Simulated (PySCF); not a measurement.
CH$_{7}$FN$_{3}$Nb (SMILES C[N]=[Nb]([NH2])([NH2])[F]), singlet, geometry from GFN2-xTB (such geometries of metal compounds can be far from the true shape) (core potentials on Nb).

Input for PySCF:
```python
from pyscf import gto, scf

mol = gto.Mole()
mol.atom = '''
    Nb   -0.15784722    0.09029390    0.26531268
    N     0.80800727   -0.49432567   -1.09655918
    C     1.67131531   -1.04679827   -2.06774546
    H     1.34897868   -0.76363955   -3.07638902
    H     2.69647913   -0.68563531   -1.91255176
    H     1.67415209   -2.14236731   -1.99362600
    F     0.42517029   -0.56858093    1.94845894
    N    -1.97513030   -0.51118664   -0.21889167
    H    -2.77729967   -0.27823852    0.37152640
    H    -2.31958734   -1.04568755   -1.01353813
    N     0.01578584    2.04972426    0.09398888
    H     0.53390688    2.62606565   -0.56572682
    H    -0.47995758    2.67598743    0.73306189
'''
mol.basis = 'lanl2dz'
mol.ecp = {'Nb': 'lanl2dz'}
mol.verbose = 4
mol.build()

mf = scf.RHF(mol)
mf = mf.density_fit(auxbasis='def2-universal-jkfit')
mf.kernel()
```

**Question.** Predict the HOMO energy from DF-HF/LANL2DZ (PySCF).

**Answer.** -10.30 eV

**Question.** Estimate the number of basis functions that DF-HF/LANL2DZ returns for this input.

**Answer.** 81

**Question.** Give the nuclear repulsion energy at the level DF-HF/LANL2DZ.

**Answer.** 283.5413 Eh

**Question.** What dipole moment does DF-HF/LANL2DZ give?

**Answer.** 2.99 D

**Question.** Give the HOMO-LUMO gap at the level DF-HF/LANL2DZ.

**Answer.** 11.99 eV

**Question.** Estimate the total energy that DF-HF/LANL2DZ returns for this input.

**Answer.** -360.530403 Ha
